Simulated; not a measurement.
Values are calculated unless marked as measured or tabulated.
Task: Coherent X-ray form factor from a spherical all-electron density. Code: a radial shooting solver on a logarithmic mesh with Libxc functionals. Model: Dirac Kohn-Sham, LDA (Slater exchange, Perdew-Wang correlation), spin-unpolarised, spherical densities, point nucleus.

sin(theta)/lambda (1/angstrom),f0 (electrons)
0.05,87.057
0.1,84.436
0.15,80.660
0.2,76.343
0.25,71.982
0.3,67.872
0.4,60.733
0.5,54.808
0.6,49.704
0.8,41.329
1,34.934
1.25,28.768
1.5,23.908
2,17.448

The species is in the configuration that NIST lists as its ground one. Which atom or ion scatters so?

Result: The protactinium ion Pa3+, [Rn] 5f2. Extrapolating in s^2 from the first two rows gives f0(0) = 87.9, near the electron count 88; among species with that count, the fall with angle is slower the higher Z, and the table is that of Z = 91; from so few rows the species is fixed only to a neighbour or two.

The calculation behind this needed 0.23 s of wall time on one thread (processor not recorded).
